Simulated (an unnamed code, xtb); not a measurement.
PBE against PBE0 for GeCl4, multiplicity 1. Each level is taken at its own relaxed geometries (xtb for GFN2-xTB; the unnamed code for the rest; where no basis is named, def2-TZVP; DFT functionals carry a dispersion term only where D3 is named).

The structure compared is the lowest at PBE0 among those that both levels reach and that pass the checks made (modes over 15 cm⁻¹, clear bonding, no singlet with degenerate open orbitals and, where defined, T1 under 0.022 for singlets or 0.03 for open shells and <S²> within 0.1 of the pure value). Its geometry at PBE0:

```xyz
5

Cl    -1.0084    -1.4993    -1.1031
Ge     0.0000     0.0000     0.0000
Cl     2.0562    -0.4855     0.1345
Cl    -0.2223     1.8648    -0.9771
Cl    -0.8254     0.1199     1.9457
```
Charge 0, spin multiplicity 1.

```json
[
 {"quantity": "mean Cl–Ge bond (Å)", "GFN2-xTB": "2.127", "PBE": "2.140", "PBE0": "2.117", "PBE − PBE0": "+0.023"},
 {"quantity": "highest mode (cm⁻¹)", "GFN2-xTB": "352", "PBE": "437", "PBE0": "462", "PBE − PBE0": "-26"},
 {"quantity": "harmonic zero-point energy (kcal/mol)", "GFN2-xTB": "2.82", "PBE": "3.42", "PBE0": "3.63", "PBE − PBE0": "-0.20"}
]
```

From some starts the two end differently, for example:
- positions of Ge2 and Cl4 exchanged: PBE gives same bonds (Td minimum); PBE0 gives complex of Cl2Ge + Cl2 (closest contact Ge···Cl 3.0 Å), ClCl.[Cl][Ge][Cl] (C1 minimum, +79.0 kcal/mol above the structure compared). PBE0 reaches the first structure from another start.

The ab initio and DFT runs are restricted. Only some starts were tried; other isomers or loose complexes may lie lower. Modes are matched by rank, not by symmetry. 

PBE0 is itself an approximate functional, so these are differences between two approximations. Differences are taken before rounding.
Bonds are judged by distance (1.2 times the sum of covalent radii, 1.32 for bridging hydrogen, 1.5 where pieces are held stiffly; atoms across a flat four-ring of two O, N, S or halogen bridges, and doubly bridged s-block atoms, are not joined).
